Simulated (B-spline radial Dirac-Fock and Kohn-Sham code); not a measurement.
## Total conversion coefficients of Md against transition energy

These are calculated numbers from a radial B-spline solver; the model is a Dirac-Hartree-Slater potential of the neutral atom with a Latter tail (no hole, which puts coefficients of high multipoles low close above an edge), finite nucleus with surface currents. Subshells within 1 keV of threshold and pair formation are left out.

```tsv
energy (keV)	E3	E4	E5	M1	M2	M4
10.2	2.91e+08	1.79e+11	4.94e+13	2620	2.35e+06	1.53e+12
10.7	2.12e+08	1.19e+11	3.11e+13	2270	1.86e+06	1.02e+12
11.5	1.32e+08	6.46e+10	1.56e+13	1830	1.31e+06	5.48e+11
12.7	6.87e+07	2.79e+10	6.02e+12	1360	804000	2.35e+11
14.9	2.43e+07	7.33e+09	1.32e+12	845	368000	6.09e+10
20	3.64e+06	6.47e+08	8.24e+10	352	88200	5.18e+09
21	2.67e+06	4.35e+08	5.23e+10	304	69700	3.46e+09
23.8	1.93e+06	1.68e+08	1.64e+10	212	69800	2.19e+09
26.9	910000	6.51e+07	5.34e+09	147	38400	8.36e+08
49.7	35800	905000	2.60e+07	92.6	3950	7.63e+06
50	34500	869000	2.47e+07	90.9	3850	7.29e+06
100	697	9760	123000	12.0	177	50200
103	593	8110	99000	11.0	156	41000
133	148	1670	16300	5.26	53.5	7360
154	68.0	686	5940	14.9	64.3	2850
200	17.7	146	1040	7.11	25.7	582
304	2.44	14.3	74.2	2.20	6.31	62.1
388	0.881	4.17	17.9	1.12	2.89	19.8
496	0.357	1.36	4.82	0.569	1.36	6.94
500	0.347	1.31	4.63	0.557	1.32	6.71
519	0.306	1.12	3.84	0.503	1.18	5.77
740	0.105	0.290	0.762	0.192	0.421	1.50
959	0.0543	0.127	0.282	0.0948	0.205	0.614
1000	0.0491	0.112	0.244	0.0846	0.183	0.535
1110	0.0386	0.0837	0.172	0.0637	0.138	0.383
1290	0.0276	0.0562	0.107	0.0422	0.0928	0.240
1950	0.0117	0.0209	0.0345	0.0134	0.0320	0.0729
2000	0.0111	0.0197	0.0324	0.0125	0.0300	0.0680
2060	0.0104	0.0185	0.0301	0.0115	0.0279	0.0627
```

Q: How fast do they fall between 1950 and 2060 keV?

A: As powers of the energy: E3 E^-2.02, E4 E^-2.24, E5 E^-2.50, M1 E^-2.82, M2 E^-2.53, M4 E^-2.73.
